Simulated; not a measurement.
The numbers below are computed, except where a source is named.
As6+, configuration [Ar] 3d(3/2: 4, 5/2: 4) 4p(1/2: 1, 3/2: 0) (not the ground configuration). Code: a radial shooting solver on a logarithmic mesh with Libxc functionals. Model: Dirac Kohn-Sham, PBE, spin-unpolarised, spherical densities, finite nucleus; Fermi nuclear charge, rms radius 4.0968 fm.

Radial electron density D(r) = 4 pi r^2 rho(r):

```
   r/bohr * D(r) (the largest magnitude, 47.7, reaches the edge; | marks zero)
 0.003761 |    *
 0.004858 |      *
 0.006326 |          *
 0.008171 |              *
  0.01056 |                     *
  0.01363 |                            *
  0.01775 |                                    *
  0.02293 |                                           *
  0.02963 |                                              *
  0.03858 |                                             *
  0.04983 |                                         *
  0.06437 |                                     *
  0.08315 |                                        *
   0.1083 |                                                *
   0.1399 |                                                      *
   0.1807 |                                                 *
   0.2352 |                                  *
   0.3039 |                           *
   0.3925 |                              *
   0.5071 |                                 *
   0.6603 |                         *
   0.8529 |            *
    1.102 |    *
    1.435 | *
    1.853 |*
    2.394 *
    3.092 *
    4.026 *
```

D(r) has 3 maxima, at r = 0.0318, 0.142, 0.487 bohr, and minima at 0.0670, 0.314 bohr, inside which lie 2.09, 11.00 electrons.

The run behind this took 0.19 s on one thread (processor not recorded).
